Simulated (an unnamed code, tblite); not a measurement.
Cost and result up the ladder for Cr(tmeda)(hfac)2 (C₁₆H₁₈CrF₁₂N₂O₄) (53 atoms). Charge 0, multiplicity 5. Geometry: r2SCAN-D4/def2-SVP.

```xyz
53

Cr    0.164    0.113   -0.072
N    -0.596    0.625   -2.041
C    -0.748   -0.567   -2.894
C    -1.903    1.304   -1.936
C     0.440    1.545   -2.563
C     1.834    1.028   -2.246
N     2.031    0.901   -0.782
C     2.325    2.206   -0.158
C     3.141   -0.024   -0.473
H    -1.124   -0.276   -3.893
H    -1.471   -1.250   -2.426
H     0.201   -1.106   -2.996
H    -2.259    1.608   -2.937
H    -1.813    2.176   -1.278
H    -2.624    0.608   -1.485
H     0.278    2.523   -2.083
H     0.322    1.689   -3.655
H     2.601    1.694   -2.686
H     1.980    0.029   -2.685
H     3.302    2.581   -0.517
H     2.361    2.071    0.932
H     1.535    2.933   -0.376
H     4.094    0.383   -0.859
H     3.201   -0.139    0.618
H     2.940   -1.007   -0.914
O    -1.547   -0.653    0.459
C    -1.724   -1.889    0.755
C    -2.959   -2.113    1.614
F    -4.064   -1.742    0.943
F    -2.896   -1.371    2.726
F    -3.109   -3.395    1.972
C    -0.935   -2.970    0.345
C     0.218   -2.769   -0.416
C     0.940   -3.939   -1.057
F     2.252   -3.907   -0.777
F     0.823   -3.867   -2.401
F     0.459   -5.124   -0.668
O     0.762   -1.641   -0.700
H    -1.242   -3.983    0.601
O    -0.380    1.887    0.492
C    -0.779    2.139    1.706
C    -1.542    3.435    1.806
F    -2.598    3.441    0.966
F    -0.762    4.476    1.444
F    -1.999    3.678    3.040
C    -0.559    1.332    2.820
C     0.231    0.177    2.728
C     0.306   -0.810    3.869
F    -0.209   -2.001    3.493
F    -0.367   -0.400    4.954
F     1.578   -1.039    4.238
O     0.918   -0.191    1.686
H    -1.027    1.588    3.770
```

The unnamed code on 2 threads of AMD EPYC 7R13 on a shared host and a share (18 GiB) of an NVIDIA H100 80GB HBM3; xTB runs through tblite. Times are rough, summed over both states, and most runs start from the orbitals of an earlier one. PBE0-D4/def2-SVP serves as the yardstick here, not as an exact answer. The other state is a quartet, and no other spin of it was run.

The xTB rows come from tblite. Single mean-field runs in def2-SVP are fitted with def2-universal-jkfit. The order of the spin states hangs on the level: the triplet lies 0.35 eV below the quintet at PBE0-D4/def2-SVP, but 0.07 eV above it at HF/def2-SVP. The triplet is doubtful at PBE0-D4/def2-SVP (⟨S²⟩ 2.67, where a pure state has 2.00). The triplet is doubtful at HF/def2-SVP (⟨S²⟩ 3.18, where a pure state has 2.00).

Raw xTB energies of ions are shifted by several eV, and xTB has no spin-polarisation term.

```tsv
level	functions	wall time	vertical IE (eV)	difference from PBE0-D4/def2-SVP (eV)	remarks
GFN2-xTB	163	–	10.85	5.29	–
GFN1-xTB	181	–	11.65	6.09	–
PBE-D4/def2-SVP (with forces)	597	19 s	5.43	-0.13	–
BLYP-D4/def2-SVP	597	20 s	5.28	-0.28	lower spin may lie lower (quintet)
HF/def2-SVP	597	21 s	5.28	-0.27	spin-contaminated (⟨S²⟩ 6.21) (quintet)
r2SCAN-D4/def2-SVP	597	21 s	5.62	0.06	–
PBE0-D4/def2-SVP (with forces)	597	25 s	5.56	0.00	–
r2SCANh-D4/def2-SVP	597	33 s	5.65	0.09	–
```
